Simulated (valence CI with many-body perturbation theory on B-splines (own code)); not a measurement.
Mc83+: electric-dipole lines

Level of theory: configuration interaction combined with many-body perturbation theory (CI+MBPT): four valence electrons over a frozen Dirac-Fock core [Ar] 3d10, a basis of 11 s, 11 p, 10 d, 8 f, 5 g, 2 h functions for each j, with the one-electron correlation potential Σ1 (screened to all orders), the two-electron term Σ2, the three-electron term Σ3, Breit, model QED; selected single and double excitations, second order for the rest, scaled by the run's own slope (own B-spline code, finite nucleus).

The last digits are not significant, and no measured levels were compared; by estimate large intervals hold to a few tenths of a per cent, small ones and those within an open d or f shell to about a per cent. Among the levels kept, up to 480 cm⁻¹ of a level comes from second order outside the variational space, and about a tenth of that is noise between levels of different J, which matters for small intervals. The list stops below the first excitations out of the core. The start configuration was taken from a lighter ion of the sequence.

Lines 101 to 150 of 600 in falling wavelength, among levels below 3366.9 eV, chosen from the strongest by gf and those to the six lowest levels. Wavelengths and rates use the calculated energies. Electric multipoles are in the length gauge, E1 and E2 with the static RPA response of the core. Weak lines are less certain than strong ones. Lines between different terms over intervals too small for the method are left out, as are lines whose strength nearly cancels. Where a level lies close to another of its J and parity, the split of strength between their lines is uncertain. The highest levels of a list are the least certain.

Levels are named by their leading jj configuration (3d3/2^4 stands for four electrons in 3d with j = 3/2), which in mixed levels can hold well under half, so a name can repeat and another be missing. Letters in brackets count levels of one name in rising energy.

```tsv
λ vac (Å)	Upper	Lower	A (s⁻¹)	S (a.u.) with core polarisation	S without
53.38	(4s 4p1/2 4p3/2 4f5/2) J=2 [d]	(4s^2 4d3/2 4d5/2) J=3	5.90e+10	2.21e-02	2.32e-02
53.25	(4p1/2^2 4p3/2^2) J=0	(4s 4p1/2 4p3/2^2) J=1 [a]	1.25e+11	9.29e-03	9.75e-03
53.18	(4s 4p1/2 4p3/2 4f5/2) J=1 [c]	(4s^2 4d3/2 4d5/2) J=2	5.09e+10	1.13e-02	1.19e-02
52.89	(4p1/2^2 4p3/2 4d5/2) J=2	(4s 4p1/2 4p3/2 4d5/2) J=3 [b]	9.44e+10	3.45e-02	3.62e-02
52.80	(4p1/2^2 4p3/2 4d5/2) J=3	(4s 4p1/2 4p3/2 4d5/2) J=4 [c]	8.34e+10	4.24e-02	4.45e-02
52.71	(4s 4p1/2 4p3/2 4f7/2) J=3 [a]	(4s^2 4p3/2 4f5/2) J=4 [b]	2.60e+10	1.32e-02	1.38e-02
52.62	(4s 4p1/2^2 4p3/2) J=1	(4s^2 4p1/2 4p3/2) J=2	1.33e+11	2.87e-02	3.01e-02
52.60	(4s 4p1/2 4p3/2^2) J=1 [a]	(4s^2 4p3/2^2) J=2	5.96e+10	1.28e-02	1.35e-02
52.47	(4s 4p1/2 4p3/2^2) J=2 [b]	(4s^2 4p3/2^2) J=2	7.91e+10	2.82e-02	2.96e-02
52.23	(4s 4p1/2 4p3/2 4d5/2) J=3 [c]	(4s^2 4p3/2 4d5/2) J=4	8.29e+10	4.08e-02	4.28e-02
51.77	(4s 4p1/2 4p3/2^2) J=1 [b]	(4s^2 4p3/2^2) J=2	4.43e+10	9.09e-03	9.54e-03
51.73	(4s 4p1/2 4d3/2 4d5/2) J=2 [d]	(4s^2 4p3/2 4f5/2) J=3	3.27e+10	1.12e-02	1.17e-02
51.38	(4s 4p1/2 4p3/2 4d5/2) J=4 [c]	(4s^2 4p3/2 4d5/2) J=4	3.15e+10	1.90e-02	1.99e-02
51.27	(4s 4p1/2 4p3/2 4d3/2) J=2 [d]	(4s^2 4p3/2 4d3/2) J=3	9.06e+10	3.01e-02	3.16e-02
51.22	(4p1/2^2 4p3/2^2) J=2	(4s 4p1/2 4p3/2^2) J=3	1.53e+11	5.06e-02	5.31e-02
51.22	(4p1/2^2 4p3/2 4d5/2) J=2	(4s 4p1/2 4p3/2 4d5/2) J=3 [a]	4.95e+10	1.64e-02	1.72e-02
51.16	(4s 4p1/2 4p3/2 4d3/2) J=1 [d]	(4s^2 4p3/2 4d3/2) J=2	6.50e+10	1.29e-02	1.35e-02
51.13	(4s 4p1/2^2 4p3/2) J=1	(4s^2 4p1/2 4p3/2) J=1	4.04e+10	7.99e-03	8.36e-03
51.00	(4p1/2^2 4p3/2 4d5/2) J=4	(4s 4p1/2 4p3/2 4d5/2) J=5	1.50e+11	8.86e-02	9.29e-02
50.48	(4p1/2^2 4p3/2 4d3/2) J=3	(4s 4p1/2 4p3/2 4d3/2) J=4	1.73e+11	7.67e-02	8.04e-02
50.41	(4p1/2^2 4p3/2 4d5/2) J=3	(4s 4p1/2 4p3/2 4d5/2) J=4 [b]	5.83e+10	2.58e-02	2.71e-02
49.99	(4p1/2^2 4d3/2^2) J=2	(4s 4p1/2 4d3/2^2) J=2 [a]	6.12e+10	1.89e-02	1.98e-02
49.80	(4p1/2^2 4p3/2 4d3/2) J=2	(4s 4p1/2 4p3/2 4d3/2) J=3 [a]	1.16e+11	3.53e-02	3.70e-02
49.47	(4p1/2^2 4p3/2 4d5/2) J=3	(4s 4p1/2 4p3/2 4d5/2) J=3 [b]	1.89e+10	7.89e-03	8.28e-03
47.68	(4p1/2^2 4p3/2^2) J=2	(4s 4p1/2 4p3/2^2) J=2 [a]	4.98e+10	1.33e-02	1.40e-02
47.24	(4p1/2^2 4p3/2 4d5/2) J=4	(4s 4p1/2 4p3/2 4d5/2) J=4 [a]	5.93e+10	2.78e-02	2.91e-02
46.59	(4p1/2^2 4p3/2 4d3/2) J=1	(4s 4p1/2 4p3/2 4d3/2) J=2 [a]	1.11e+11	1.66e-02	1.74e-02
45.13	(4s 4p1/2 4d3/2^2) J=2 [a]	(4s 4p1/2 4p3/2 4d3/2) J=3 [b]	4.08e+10	9.26e-03	9.65e-03
43.62	(4s 4p1/2^2 4d3/2) J=1	(4s 4p1/2^2 4p3/2) J=1	7.79e+10	9.57e-03	9.95e-03
43.45	(4s 4p1/2 4p3/2 4d3/2) J=2 [a]	(4s 4p1/2 4p3/2^2) J=3	6.45e+10	1.30e-02	1.36e-02
42.64	(4s 4p1/2 4p3/2 4d3/2) J=3 [a]	(4s 4p1/2 4p3/2^2) J=3	2.71e+10	7.27e-03	7.55e-03
42.42	(4s 4p1/2^2 4d3/2) J=2	(4s 4p1/2^2 4p3/2) J=1	1.70e+10	3.20e-03	3.35e-03
42.13	(4s 4p1/2 4p3/2 4d3/2) J=2 [b]	(4s 4p1/2 4p3/2^2) J=2 [b]	7.33e+10	1.35e-02	1.41e-02
42.10	(4p1/2^2 4d3/2^2) J=2	(4p1/2^2 4p3/2 4d3/2) J=3	7.36e+10	1.36e-02	1.41e-02
41.93	(4p1/2^2 4d3/2^2) J=2	(4p1/2^2 4p3/2 4d3/2) J=1	7.17e+10	1.30e-02	1.36e-02
41.65	(4s 4p1/2 4d3/2^2) J=3	(4s 4p1/2 4p3/2 4d3/2) J=2 [b]	3.80e+10	9.49e-03	9.89e-03
41.65	(4p1/2^2 4p3/2 4d3/2) J=2	(4p1/2^2 4p3/2^2) J=2	8.20e+10	1.46e-02	1.52e-02
41.53	(4s 4p1/2 4p3/2 4f5/2) J=4 [a]	(4s 4p1/2 4p3/2 4d5/2) J=4 [c]	2.05e+10	6.52e-03	6.78e-03
41.35	(4s^2 4p1/2 4d3/2) J=2	(4s^2 4p1/2 4p3/2) J=2	7.25e+10	1.26e-02	1.31e-02
41.26	(4s 4p1/2 4d3/2 4d5/2) J=4 [b]	(4s 4p1/2 4p3/2 4d5/2) J=4 [b]	6.74e+10	2.10e-02	2.19e-02
40.72	(4s 4p1/2 4d3/2 4d5/2) J=4 [a]	(4s 4p1/2 4p3/2 4d5/2) J=5	3.24e+10	9.72e-03	1.01e-02
40.42	(4s^2 4p1/2 4d3/2) J=2	(4s^2 4p1/2 4p3/2) J=1	4.68e+09	7.63e-04	7.90e-04
40.38	(4s 4p1/2 4p3/2 4d3/2) J=4	(4s 4p1/2 4p3/2^2) J=3	2.47e+10	7.21e-03	7.51e-03
40.33	(4p1/2^2 4d3/2^2) J=2	(4p1/2^2 4p3/2 4d3/2) J=2	6.97e+10	1.13e-02	1.17e-02
40.11	(4s 4p1/2^2 4d3/2) J=1	(4s 4p1/2^2 4p3/2) J=2	2.27e+10	2.16e-03	2.25e-03
40.07	(4p1/2^2 4p3/2 4d3/2) J=1	(4p1/2^2 4p3/2^2) J=2	9.96e+10	9.49e-03	9.86e-03
39.51	(4s 4p1/2 4d3/2^2) J=2 [a]	(4s 4p1/2 4p3/2 4d3/2) J=2 [a]	5.29e+10	8.05e-03	8.38e-03
39.50	(4p1/2^2 4d3/2^2) J=0	(4p1/2^2 4p3/2 4d3/2) J=1	2.76e+11	8.40e-03	8.74e-03
39.34	(4s 4p1/2 4d3/2^2) J=1 [a]	(4s 4p1/2 4p3/2 4d3/2) J=1 [c]	8.49e+10	7.66e-03	7.95e-03
39.16	(4s 4p1/2 4d3/2 4d5/2) J=5	(4s 4p1/2 4p3/2 4d5/2) J=5	9.19e+10	2.99e-02	3.11e-02
```

Timing: the run behind this needed 2.2 min (wall time) on one thread of Arm Neoverse V2. The host was shared, so the time is rough.
